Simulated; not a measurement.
Computed with frozen-core CCSD(T)/cc-pVQZ // ωB97X-D3(BJ)/def2-TZVP run with an electronic-structure code.

Input:
```yaml
crystal:
  periodic: [false, false, false]
  atoms:
    - { symbol: C, position_ang: [1.957347, -0.140072, 0.004077] }
    - { symbol: C, position_ang: [0.756912, -0.054144, 0.001578] }
    - { symbol: Si, position_ang: [-1.069967, 0.076603, -0.002218] }
    - { symbol: H, position_ang: [3.021886, -0.216285, 0.006293] }
    - { symbol: H, position_ang: [-1.647061, -1.186289, -0.514869] }
    - { symbol: H, position_ang: [-1.475426, 1.201935, -0.873986] }
    - { symbol: H, position_ang: [-1.543326, 0.31835, 1.379173] }
basis:
  gaussian: { orbitals: cc-pVQZ }
correlation:
  method: ccsd_t
```

Output:

```
Functional definition: HF
1681 factors; integrals over basis functions are off by at most 1.2e-3 eV
mean field evaluation 1: about -9983.9553 eV, gradient 2.7e1 eV
mean field evaluation 2: about -9983.9589 eV, gradient 2.7e1 eV
mean field evaluation 4: about -9986.1945 eV, gradient 2.8e0 eV
mean field evaluation 8: about -9986.2248 eV, gradient 1.6e-4 eV
mean field evaluation 16: about -9986.2215 eV, gradient 2.0e-1 eV
mean field -9986.22476971 eV, -366.9869913806 hartree, gradient 2.0e-6 eV, S^2 0.000000; 0 other end points of the search recorded, 0 dependent functions left out
7 core orbitals not correlated
reference -9986.22476971 eV, -366.9869913806 hartree; 8, 8 occupied and 274, 274 virtual orbitals, 1681 factors
second order -12.43285047 eV of doubles, -0.00000000 eV of singles
cycle   1  -12.58568323 eV  change   -1.5e-1 eV  update   9.0e-2
cycle   2  -13.00692375 eV  change   -4.2e-1 eV  update   2.9e-2
cycle   3  -13.09204484 eV  change   -8.5e-2 eV  update   1.3e-2
cycle   4  -13.09157075 eV  change    4.7e-4 eV  update   3.4e-3
cycle   5  -13.09337049 eV  change   -1.8e-3 eV  update   1.1e-3
cycle   6  -13.09366339 eV  change   -2.9e-4 eV  update   2.8e-4
cycle   7  -13.09370342 eV  change   -4.0e-5 eV  update   8.2e-5
cycle   8  -13.09375731 eV  change   -5.4e-5 eV  update   2.2e-5
cycle   9  -13.09376671 eV  change   -9.4e-6 eV  update   6.2e-6
perturbative correction -0.63749363 eV, -0.0234274589 hartree
Total energy: -9999.95603006 eV, -367.4916058909 hartree
```

Cost: very roughly 23 core-minutes.
